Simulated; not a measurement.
The indium ion In4+, configuration [Ar] 3d10 4s2 4p4 4d9 5p2 (not the ground configuration). Calculated with a radial shooting solver on a logarithmic mesh with Libxc functionals: Dirac Kohn-Sham, PBEsol, spin-unpolarised, spherical densities, finite nucleus; open shells fill j = l - 1/2 first; Fermi nuclear charge, rms radius 4.6156 fm.

Unscreened Slater integrals over Kohn-Sham orbitals (hartree). Large and small components are both included. Empty in this configuration: 5s1/2.

F0(5p1/2,5p1/2): 0.41103
F0(5p1/2,4d5/2): 0.50305
G3(5p1/2,4d5/2): 0.052163
F0(5p1/2,4d3/2): 0.50377
G1(5p1/2,4d3/2): 0.055003
F0(5p1/2,4p3/2): 0.51367
G2(5p1/2,4p3/2): 0.036844
F0(5p1/2,5s1/2): 0.43171
G1(5p1/2,5s1/2): 0.29475
F0(4d5/2,4d5/2): 0.85711
F2(4d5/2,4d5/2): 0.43593
F4(4d5/2,4d5/2): 0.28952
F0(4d5/2,4d3/2): 0.86122
F2(4d5/2,4d3/2): 0.43789
G2(4d5/2,4d3/2): 0.43756
G4(4d5/2,4d3/2): 0.29062
F0(4d5/2,4p3/2): 0.91905
F2(4d5/2,4p3/2): 0.46779
G1(4d5/2,4p3/2): 0.59463
G3(4d5/2,4p3/2): 0.36845
F0(4d5/2,5s1/2): 0.54966
G2(4d5/2,5s1/2): 0.078190
F0(4d3/2,4d3/2): 0.86540
F2(4d3/2,4d3/2): 0.43995
F0(4d3/2,4p3/2): 0.92418
F2(4d3/2,4p3/2): 0.47120
G1(4d3/2,4p3/2): 0.59944
G3(4d3/2,4p3/2): 0.37163
F0(4d3/2,5s1/2): 0.55057
G2(4d3/2,5s1/2): 0.076258
F0(4p3/2,4p3/2): 0.99717
F2(4p3/2,4p3/2): 0.52447
F0(4p3/2,5s1/2): 0.56300
G1(4p3/2,5s1/2): 0.045432
F0(5s1/2,5s1/2): 0.45718

Time and hardware: the calculation behind this needed 0.15 s (wall time) on one thread (processor not recorded).
